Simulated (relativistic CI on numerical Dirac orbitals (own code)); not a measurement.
**Energy levels of Ts93+**

Method of calculation: Dirac-Coulomb-Breit CI, orbitals from a KLI potential per configuration, model QED (radiative potential, 1s self-energy scaled to tabulated hydrogen-like ionisation energies up to Z = 110 and extrapolated), unscaled Slater integrals (own radial code, finite nucleus).

Configuration list (outside the closed core [Ne]): 3s²3p⁶3d⁶, 3s²3p⁵3d⁷, 3s²3p⁴3d⁸, 3s3p⁶3d⁷, 3p⁶3d⁸, 3s²3p⁶3d⁵4s, 3s3p⁵3d⁸, 3s²3p⁶3d⁵4p, 3s²3p⁶3d⁵4d, 3s²3p⁴3d⁷4s, 3s²3p⁵3d⁶4s, 3s²3p⁶3d⁴4s², 3s²3p⁶3d⁵4f, 3s²3p⁴3d⁷4p, 3s²3p⁶3d⁴4s4p, 3s²3p⁵3d⁶4p, 3s²3p⁴3d⁷4d, 3s²3p⁵3d⁵4s², 3s²3p⁶3d⁵5s, 3s²3p⁵3d⁶4d, 3s²3p⁶3d⁵5d, 3s²3p⁶3d⁵6s, 3p⁶3d⁷4p. Levels of other configurations are missing.

The lowest level is 3s²3p⁶3d⁶ ³F4, with 43 % of that term; Hund's rules for 3s²3p⁶3d⁶ give ⁵D with J = 4, of which the calculation keeps J, while another term leads.

```
No.  Configuration  Term  J  E (10³ cm⁻¹)   %  Landé g
  1      3s²3p⁶3d⁶    ³F  4           0.0  43    1.177
  2      3s²3p⁶3d⁶    ³P  2         140.0  34    1.184
  3      3s²3p⁶3d⁶    ³P  0         464.4  60         
  4      3s²3p⁶3d⁶    ⁵D  4        4757.5  47    1.163
  5      3s²3p⁶3d⁶    ⁵D  3        4773.9  49    1.261
  6      3s²3p⁶3d⁶    ³H  6        4823.7  61    1.069
  7      3s²3p⁶3d⁶    ³G  5        4845.5  63    1.106
  8      3s²3p⁶3d⁶    ⁵D  1        4859.4  37    1.153
  9      3s²3p⁶3d⁶    ³F  2        4987.6  46    0.996
 10      3s²3p⁶3d⁶    ³D  3        5002.4  35    1.051
 11      3s²3p⁶3d⁶    ³P  0        5126.5  48         
 12      3s²3p⁶3d⁶    ¹G  4        5213.1  52    1.030
 13      3s²3p⁶3d⁶    ³F  3        5249.2  60    1.035
 14      3s²3p⁶3d⁶    ³P  1        5265.7  78    1.291
 15      3s²3p⁶3d⁶    ¹D  2        5267.2  35    1.094
 16      3s²3p⁶3d⁶    ⁵D  2        9612.4  66    1.377
 17     3p⁵3d⁷(4F)   ⁵G°  6        9620.9  52    1.209
 18      3s²3p⁶3d⁶    ⁵D  0        9649.7  68         
 19      3s²3p⁶3d⁶    ³H  4        9653.8  42    1.089
 20      3s²3p⁶3d⁶    ³H  5        9699.2  63    1.061
 21      3s²3p⁶3d⁶    ⁵D  3        9709.2  41    1.183
 22      3s²3p⁶3d⁶    ¹I  6        9713.9  61    1.030
 23     3p⁵3d⁷(2G)   ³G°  5        9772.8  47    1.191
 24     3p⁵3d⁷(2D)   ³P°  0        9814.2  61         
 25     3p⁵3d⁷(2P)   ³D°  3        9824.5  49    1.201
 26      3s²3p⁶3d⁶    ³F  3        9834.3  42    0.974
 27      3s²3p⁶3d⁶    ¹G  4        9849.9  47    1.008
 28      3s²3p⁶3d⁶    ³D  1        9857.3  51    0.957
 29      3s²3p⁶3d⁶    ³F  2        9898.7  35    1.028
 30     3p⁵3d⁷(2P)   ³P°  2       10041.9  34    1.228
 31     3p⁵3d⁷(2D)   ³F°  4       10047.5  56    1.222
 32      3s²3p⁶3d⁶    ³F  2       10093.1  62    0.890
 33      3s²3p⁶3d⁶    ³F  4       10158.6  64    1.137
 34     3p⁵3d⁷(2D)   ³P°  2       10218.5  34    1.188
 35     3p⁵3d⁷(4F)   ³F°  4       10287.3  43    1.172
 36     3p⁵3d⁷(2D)   ³D°  3       10327.1  50    1.187
 37      3s²3p⁶3d⁶    ¹D  2       10407.1  67    1.030
 38     3p⁵3d⁷(2D)   ³D°  3       10483.6  40    1.201
 39     3p⁵3d⁷(2P)   ¹P°  1       10512.5  31    1.197
 40      3s²3p⁶3d⁶    ¹S  0       10699.5  74         
 41     3p⁵3d⁷(2D)   ³P°  1       10711.8  33    1.118
 42     3p⁵3d⁷(4F)   ⁵G°  5       14484.6  56    1.202
 43     3p⁵3d⁷(4F)   ⁵G°  6       14518.4  37    1.149
 44      3s²3p⁶3d⁶    ³P  1       14541.9  54    1.470
 45     3p⁵3d⁷(4F)   ⁵F°  4       14619.3  29    1.167
```

Energies count from the lowest computed level; ° marks odd parity. Percentages are summed over parent terms; the parents shown are those of the largest component, closed shells are left out there.

The mean weight of the leading LS term, summed over parents, in these 45 levels is 50 %, and that of the leading jj configuration (from the same eigenvectors) 100 %, so jj coupling describes them better and the LS labels are nominal.

At this charge energies of transitions that change n are usually good to better than 1 %, and those within a shell (Δn = 0) to a few per cent.

LS names give the leading component of a level, which can be under half, so a name can repeat, a term be missing and a line seem to break the LS rules.

Cost: the run behind this took 15 s (wall time) on one thread (processor not recorded).
